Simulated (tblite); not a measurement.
Species: C₅H₈Se.
SMILES with atom numbers: `[CH2:1]=[C:2]1[CH2:3][CH2:4][CH2:5][Se:6]1` (hydrogens: H7, H8 on C1; H9, H10 on C3; H11, H12 on C4; H13, H14 on C5)

Computed with GFN2-xTB (tblite), gas phase: L-BFGS steps from a force-field or distance-geometry start until the largest atomic force falls under 0.01 eV/Å.

Step 10: E = -487.8039 eV
```
atom  x, y, z in Å  |  force x, y, z in eV/Å
C1      2.2521    0.7736    0.0841   -0.078  -0.057   0.030
C2      0.9845    0.5347    0.3819    0.028  -0.022   0.082
C3      0.3696   -0.8030    0.6688   -0.069  -0.017  -0.015
C4     -1.0619   -0.8330    0.1218    0.042   0.063  -0.019
C5     -1.7362    0.5346    0.2796    0.027  -0.017   0.023
Se6    -0.3403    1.8945    0.5995    0.072   0.098  -0.069
H7      2.9556   -0.0356   -0.0079    0.063  -0.030  -0.004
H8      2.6337    1.7687   -0.0628   -0.037   0.019  -0.022
H9      0.9685   -1.6056    0.2363    0.005   0.013   0.003
H10     0.3523   -0.9459    1.7550   -0.023   0.049  -0.023
H11    -1.6434   -1.5894    0.6476   -0.033  -0.048  -0.018
H12    -1.0373   -1.1057   -0.9351    0.039   0.057   0.004
H13    -2.2623    0.8345   -0.6264   -0.083  -0.044  -0.001
H14    -2.4357    0.5772    1.1155    0.046  -0.064   0.031
```

Step 11: E = -487.8059 eV
```
atom  x, y, z in Å  |  force x, y, z in eV/Å
C1      2.2506    0.7722    0.0839   -0.049  -0.040   0.033
C2      0.9840    0.5361    0.3849    0.014  -0.078   0.064
C3      0.3706   -0.8023    0.6703   -0.102  -0.049  -0.015
C4     -1.0598   -0.8332    0.1195   -0.004   0.056  -0.004
C5     -1.7360    0.5334    0.2804    0.049   0.023   0.012
Se6    -0.3362    1.8974    0.5929    0.001   0.079  -0.067
H7      2.9534   -0.0370   -0.0071    0.077  -0.029  -0.005
H8      2.6277    1.7684   -0.0623   -0.001   0.034  -0.034
H9      0.9695   -1.6057    0.2380    0.005   0.034   0.012
H10     0.3509   -0.9463    1.7566   -0.024   0.050  -0.032
H11    -1.6457   -1.5904    0.6418    0.002  -0.029  -0.024
H12    -1.0346   -1.1054   -0.9384    0.049   0.077   0.029
H13    -2.2654    0.8327   -0.6250   -0.076  -0.048   0.036
H14    -2.4296    0.5795    1.1221    0.061  -0.078  -0.005
```

Step 12: E = -487.8084 eV
```
atom  x, y, z in Å  |  force x, y, z in eV/Å
C1      2.2482    0.7699    0.0843    0.013  -0.013   0.032
C2      0.9833    0.5364    0.3901   -0.004  -0.112   0.023
C3      0.3701   -0.8023    0.6721   -0.101  -0.061  -0.003
C4     -1.0576   -0.8328    0.1167   -0.060   0.031   0.012
C5     -1.7349    0.5328    0.2814    0.057   0.067  -0.003
Se6    -0.3311    1.9027    0.5829   -0.079   0.028  -0.066
H7      2.9519   -0.0390   -0.0061    0.073  -0.011  -0.002
H8      2.6200    1.7683   -0.0623    0.029   0.020  -0.040
H9      0.9710   -1.6053    0.2406    0.000   0.047   0.020
H10     0.3485   -0.9458    1.7581   -0.033   0.037  -0.021
H11    -1.6486   -1.5922    0.6337    0.040   0.003  -0.035
H12    -1.0301   -1.1033   -0.9420    0.055   0.095   0.040
H13    -2.2711    0.8294   -0.6222   -0.062  -0.047   0.081
H14    -2.4204    0.5809    1.1306    0.073  -0.084  -0.038
```

Task: Estimate the geometry and energy of step 13. (The exact step hangs on the optimiser's Hessian estimate; all steps are aligned on step 12, rigid shifts and turns removed.)

Result: E = -487.8114 eV, largest force 0.157 eV/Å
```
atom  x, y, z in Å  |  force x, y, z in eV/Å
C1      2.2455    0.7667    0.0854    0.077   0.013   0.028
C2      0.9825    0.5348    0.3969   -0.019  -0.100  -0.038
C3      0.3676   -0.8033    0.6744   -0.060  -0.043   0.018
C4     -1.0560   -0.8316    0.1133   -0.094   0.000   0.023
C5     -1.7324    0.5331    0.2826    0.044   0.090  -0.018
Se6    -0.3260    1.9097    0.5690   -0.135  -0.048  -0.063
H7      2.9513   -0.0415   -0.0049    0.057   0.023   0.005
H8      2.6107    1.7683   -0.0630    0.051  -0.018  -0.041
H9      0.9728   -1.6040    0.2441   -0.012   0.043   0.025
H10     0.3447   -0.9446    1.7596   -0.049   0.012   0.008
H11    -1.6515   -1.5945    0.6229    0.063   0.035  -0.040
H12    -1.0232   -1.0988   -0.9460    0.053   0.108   0.031
H13    -2.2794    0.8244   -0.6172   -0.048  -0.034   0.116
H14    -2.4073    0.5810    1.1407    0.073  -0.079  -0.053
```

The energy changes by -0.0030 eV. The first-order estimate −F·Δx gives -0.0041 eV and the mean of the old and new forces, exact on a quadratic surface, -0.0030 eV. The step makes an angle of 68° with the force vector and moves no atom by more than 0.017 Å.

The cost below is that of the whole relaxation. The run took 0.52 s wall on an Arm Neoverse N1 with one thread, no GPU, shared host with 32 logical CPUs at a one-minute load of 24.
